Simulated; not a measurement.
Born–Oppenheimer molecular dynamics of H10OSi3 (14 atoms, charge 0, multiplicity 1). It starts at the highest image of a converged band. Of that band: Neighbouring images differ by up to 3.6 eV, so the band resolves the path poorly. A vibrational analysis at the climbing image gives one clearly imaginary mode, 340i cm⁻¹: a first-order saddle point.

All numbers below come from an electronic-structure code, RHF/6-31G*.

- ensemble: NVE (velocity Verlet)
- time step: 0.5 fs
- steps asked: 200
- starting velocities drawn for: 100 K
- seed: 10868

Frames 2.5 fs apart, positions in Å, forces in eV/Å.

Velocities at 5 fs (Å/ps):

```
Si -0.92 -1.16 2.03
O 3.04 2.11 -2.25
Si -0.85 -0.18 -0.56
H 2.64 -10.30 -9.43
H 2.63 -2.26 1.78
H 3.37 12.12 7.79
H 1.11 6.85 -3.71
H 8.18 0.16 1.56
H -6.24 -4.81 2.36
Si -1.51 0.33 -0.34
H 5.67 -3.04 -6.63
H 9.89 1.79 6.21
H -0.25 -0.33 2.10
H 16.04 -5.57 2.20
```

```xyz
14
Properties=species:S:1:pos:R:3:forces:R:3 time_fs=5 energy_less_start_eV=0.065 T=58
Si -0.049 -0.232 0.144 -0.58 0.68 -0.07
O -0.499 -0.564 1.856 -0.16 0.16 0.30
Si -1.689 0.052 2.979 0.49 -0.75 -0.33
H -2.974 -0.343 2.423 -0.21 0.14 0.03
H -1.373 -0.631 4.225 -0.03 -0.16 0.15
H -1.461 1.463 3.121 -0.07 0.61 -0.08
H 1.135 0.579 -0.049 0.39 -0.01 -0.02
H -1.141 0.828 0.056 0.22 -0.48 0.04
H -0.397 -1.218 -0.864 -0.08 -0.11 -0.16
Si 1.810 -2.401 0.851 0.33 0.05 -0.10
H 1.385 -3.803 0.584 -0.12 -0.08 0.00
H 2.634 -2.062 -0.351 -0.13 0.06 -0.08
H 2.875 -2.547 1.881 0.02 -0.02 0.21
H 0.195 -1.257 2.046 -0.06 -0.08 0.11
14
Properties=species:S:1:pos:R:3:forces:R:3 time_fs=7.5 energy_less_start_eV=0.083 T=47
Si -0.052 -0.234 0.149 -0.07 0.61 -0.36
O -0.492 -0.558 1.851 0.27 -0.34 0.73
Si -1.690 0.051 2.977 0.67 -0.12 -0.22
H -2.972 -0.363 2.402 -0.04 0.25 0.15
H -1.368 -0.640 4.232 -0.11 -0.03 -0.09
H -1.456 1.503 3.137 -0.25 -0.32 -0.18
H 1.147 0.593 -0.058 0.04 -0.33 0.05
H -1.116 0.816 0.061 -0.12 -0.19 -0.02
H -0.414 -1.232 -0.862 0.02 0.06 0.04
Si 1.807 -2.400 0.850 0.55 -0.15 0.03
H 1.395 -3.812 0.568 -0.10 0.07 0.03
H 2.654 -2.055 -0.338 -0.21 0.08 -0.05
H 2.874 -2.549 1.892 -0.11 -0.02 0.10
H 0.226 -1.267 2.051 -0.55 0.43 -0.21
14
Properties=species:S:1:pos:R:3:forces:R:3 time_fs=10 energy_less_start_eV=0.109 T=30
Si -0.055 -0.235 0.153 0.50 0.25 -0.69
O -0.483 -0.554 1.849 -0.02 -0.11 0.87
Si -1.690 0.049 2.975 0.66 0.16 -0.10
H -2.973 -0.369 2.388 0.09 0.28 0.20
H -1.369 -0.651 4.234 -0.14 0.07 -0.24
H -1.466 1.526 3.142 -0.29 -0.78 -0.23
H 1.161 0.588 -0.065 -0.19 -0.45 0.08
H -1.099 0.794 0.064 -0.49 0.23 -0.05
H -0.431 -1.242 -0.857 0.09 0.19 0.15
Si 1.804 -2.400 0.850 0.63 -0.24 0.12
H 1.400 -3.817 0.554 -0.08 0.16 0.06
H 2.662 -2.044 -0.328 -0.19 0.07 -0.05
H 2.866 -2.551 1.909 -0.21 -0.02 -0.01
H 0.229 -1.255 2.045 -0.35 0.19 -0.09
14
Properties=species:S:1:pos:R:3:forces:R:3 time_fs=12.5 energy_less_start_eV=0.076 T=51
Si -0.057 -0.235 0.156 0.47 0.05 -0.81
O -0.475 -0.550 1.850 -0.74 0.59 0.74
Si -1.689 0.048 2.973 0.52 -0.13 -0.17
H -2.969 -0.359 2.386 0.01 0.20 0.12
H -1.379 -0.659 4.222 -0.08 0.03 -0.12
H -1.492 1.506 3.134 -0.14 -0.38 -0.17
H 1.166 0.558 -0.067 -0.11 -0.26 0.04
H -1.110 0.783 0.065 -0.46 0.31 -0.03
H -0.442 -1.242 -0.844 0.07 0.13 0.07
Si 1.804 -2.400 0.849 0.51 -0.18 0.13
H 1.400 -3.812 0.543 -0.07 0.12 0.05
H 2.659 -2.029 -0.321 -0.11 0.04 -0.08
H 2.847 -2.555 1.926 -0.17 -0.02 -0.04
H 0.213 -1.234 2.035 0.29 -0.51 0.27
14
Properties=species:S:1:pos:R:3:forces:R:3 time_fs=15 energy_less_start_eV=0.050 T=68
Si -0.058 -0.235 0.157 -0.25 0.20 -0.58
O -0.469 -0.545 1.854 -0.67 0.53 0.72
Si -1.687 0.047 2.970 0.34 -0.75 -0.41
H -2.966 -0.337 2.391 -0.17 0.04 0.00
H -1.392 -0.665 4.205 0.02 -0.09 0.14
H -1.527 1.468 3.116 0.08 0.56 -0.02
H 1.165 0.513 -0.068 0.20 0.10 -0.04
H -1.145 0.788 0.064 0.03 0.00 0.02
H -0.450 -1.236 -0.828 0.00 -0.07 -0.11
Si 1.804 -2.400 0.849 0.29 -0.05 0.14
H 1.395 -3.801 0.534 -0.08 -0.02 0.01
H 2.649 -2.011 -0.319 -0.03 0.03 -0.08
H 2.817 -2.560 1.941 -0.02 -0.04 0.01
H 0.211 -1.239 2.040 0.26 -0.44 0.21
14
Properties=species:S:1:pos:R:3:forces:R:3 time_fs=17.5 energy_less_start_eV=0.067 T=57
Si -0.059 -0.235 0.157 -0.82 0.38 -0.29
O -0.466 -0.537 1.861 0.01 -0.18 0.80
Si -1.684 0.044 2.966 0.13 -0.81 -0.50
H -2.971 -0.313 2.396 -0.21 -0.09 -0.06
H -1.405 -0.676 4.195 0.07 -0.10 0.25
H -1.557 1.459 3.097 0.20 0.82 0.09
H 1.175 0.474 -0.070 0.30 0.30 -0.07
H -1.180 0.794 0.065 0.47 -0.26 0.03
H -0.458 -1.233 -0.818 -0.02 -0.19 -0.20
Si 1.805 -2.401 0.849 0.07 0.01 0.17
H 1.387 -3.791 0.526 -0.07 -0.11 -0.03
H 2.638 -1.992 -0.321 0.00 0.01 -0.02
H 2.787 -2.567 1.956 0.15 -0.05 0.05
H 0.222 -1.268 2.055 -0.29 0.27 -0.22
14
Properties=species:S:1:pos:R:3:forces:R:3 time_fs=20 energy_less_start_eV=0.058 T=63
Si -0.063 -0.234 0.156 -0.59 0.31 -0.33
O -0.463 -0.530 1.871 0.22 -0.40 0.61
Si -1.680 0.039 2.961 -0.18 -0.02 -0.21
H -2.989 -0.294 2.398 0.01 -0.12 -0.01
H -1.414 -0.692 4.198 0.05 0.05 0.06
H -1.576 1.493 3.083 0.20 -0.02 0.08
H 1.201 0.451 -0.076 -0.04 0.22 -0.03
H -1.188 0.786 0.067 0.52 -0.20 0.02
H -0.466 -1.241 -0.819 0.03 -0.09 -0.08
Si 1.806 -2.401 0.849 -0.08 -0.02 0.20
H 1.374 -3.787 0.517 -0.02 -0.08 -0.04
H 2.627 -1.972 -0.325 0.02 -0.03 0.06
H 2.766 -2.578 1.973 0.21 -0.05 -0.01
H 0.218 -1.283 2.058 -0.35 0.44 -0.32
14
Properties=species:S:1:pos:R:3:forces:R:3 time_fs=22.5 energy_less_start_eV=0.073 T=53
Si -0.067 -0.232 0.154 0.18 -0.10 -0.55
O -0.459 -0.524 1.882 -0.07 -0.02 0.15
Si -1.677 0.035 2.956 -0.52 0.64 0.23
H -3.006 -0.282 2.400 0.26 -0.12 0.03
H -1.420 -0.705 4.205 0.01 0.21 -0.16
H -1.583 1.527 3.074 0.19 -0.77 0.05
H 1.224 0.441 -0.084 -0.42 0.08 0.02
H -1.166 0.767 0.070 0.14 0.17 -0.01
H -0.473 -1.254 -0.824 0.08 0.10 0.09
Si 1.806 -2.401 0.850 -0.18 -0.09 0.23
H 1.360 -3.787 0.505 0.05 0.03 -0.02
H 2.617 -1.953 -0.326 0.07 -0.08 0.10
H 2.757 -2.591 1.990 0.15 -0.03 -0.14
H 0.196 -1.276 2.045 0.08 -0.04 -0.02
14
Properties=species:S:1:pos:R:3:forces:R:3 time_fs=25 energy_less_start_eV=0.093 T=41
Si -0.071 -0.231 0.152 0.69 -0.52 -0.51
O -0.455 -0.518 1.895 -0.28 0.34 -0.34
Si -1.676 0.031 2.952 -0.66 0.67 0.49
H -3.008 -0.277 2.402 0.26 -0.15 -0.02
H -1.426 -0.705 4.203 0.00 0.21 -0.15
H -1.578 1.520 3.068 0.19 -0.68 0.05
H 1.223 0.436 -0.090 -0.43 0.07 0.02
H -1.137 0.759 0.072 -0.33 0.55 -0.04
H -0.475 -1.262 -0.824 0.07 0.17 0.14
Si 1.807 -2.402 0.851 -0.24 -0.15 0.30
H 1.348 -3.785 0.492 0.10 0.10 0.00
H 2.611 -1.940 -0.320 0.11 -0.10 0.07
H 2.756 -2.607 1.998 0.08 -0.01 -0.25
H 0.179 -1.270 2.029 0.45 -0.50 0.24
14
Properties=species:S:1:pos:R:3:forces:R:3 time_fs=27.5 energy_less_start_eV=0.060 T=61
Si -0.074 -0.231 0.148 0.33 -0.36 -0.08
O -0.452 -0.512 1.906 0.24 -0.20 -0.67
Si -1.675 0.029 2.948 -0.58 0.12 0.46
H -2.996 -0.281 2.403 0.02 -0.18 -0.12
H -1.432 -0.694 4.194 0.02 0.04 0.09
H -1.561 1.475 3.065 0.18 0.17 0.11
H 1.199 0.437 -0.096 -0.04 0.17 -0.03
H -1.126 0.781 0.072 -0.32 0.41 -0.05
H -0.473 -1.260 -0.817 -0.01 0.04 0.04
Si 1.807 -2.403 0.853 -0.26 -0.16 0.37
H 1.343 -3.778 0.478 0.09 0.07 -0.01
H 2.611 -1.932 -0.311 0.12 -0.07 0.03
H 2.761 -2.623 1.992 0.07 -0.01 -0.23
H 0.185 -1.289 2.026 0.15 -0.04 0.10
14
Properties=species:S:1:pos:R:3:forces:R:3 time_fs=30 energy_less_start_eV=0.076 T=51
Si -0.076 -0.231 0.144 -0.40 0.27 0.41
O -0.448 -0.506 1.915 0.75 -0.77 -0.92
Si -1.676 0.028 2.945 -0.44 -0.37 0.37
H -2.983 -0.295 2.397 -0.17 -0.16 -0.18
H -1.436 -0.680 4.189 0.03 -0.11 0.28
H -1.535 1.441 3.069 0.12 0.90 0.15
H 1.172 0.448 -0.104 0.33 0.24 -0.07
H -1.132 0.826 0.070 0.07 -0.15 -0.02
H -0.473 -1.256 -0.807 -0.11 -0.14 -0.10
Si 1.806 -2.405 0.856 -0.23 -0.09 0.34
H 1.343 -3.767 0.464 0.04 -0.04 -0.04
H 2.619 -1.928 -0.300 0.07 -0.03 -0.01
H 2.770 -2.640 1.972 0.12 -0.02 -0.09
H 0.200 -1.311 2.029 -0.18 0.48 -0.12
14
Properties=species:S:1:pos:R:3:forces:R:3 time_fs=32.5 energy_less_start_eV=0.067 T=57
Si -0.079 -0.231 0.141 -0.50 0.78 0.48
O -0.442 -0.502 1.920 0.71 -0.73 -1.08
Si -1.678 0.025 2.943 -0.32 0.01 0.53
H -2.979 -0.319 2.381 -0.08 -0.04 -0.11
H -1.439 -0.672 4.200 -0.01 -0.09 0.16
H -1.502 1.453 3.081 -0.06 0.42 0.06
H 1.162 0.471 -0.115 0.24 0.08 -0.04
H -1.135 0.862 0.066 0.30 -0.54 0.02
H -0.478 -1.260 -0.803 -0.14 -0.14 -0.11
Si 1.805 -2.406 0.859 -0.14 0.00 0.17
H 1.345 -3.759 0.448 -0.02 -0.12 -0.05
H 2.630 -1.927 -0.289 0.01 -0.01 -0.02
H 2.786 -2.658 1.948 0.14 -0.04 0.06
H 0.206 -1.306 2.026 -0.15 0.43 -0.07
```

Of the whole run (100 fs, mean temperature of the second half 1286 K): The conserved energy stayed within 2 meV per atom of its start (net change 0.12 meV per atom), so there is no drift, though single steps change it by up to 27 meV in the whole system, a sign of fast motions only just resolved. The kinetic energy rose, since the run started high on the potential surface and went downhill. It ends in pieces (H + H3Si + H6OSi2), so much of that is their flight and rotation, not heat. A run of 0.1 ps of so small a system gives no equilibrium averages. The orbitals stay closed-shell, which can raise the energy where a bond breaks towards radicals; this wasn't checked here.

Run time: 8.3 min on 1 thread of Arm Neoverse V1, with other jobs on the host, peak memory 0.18 GiB.
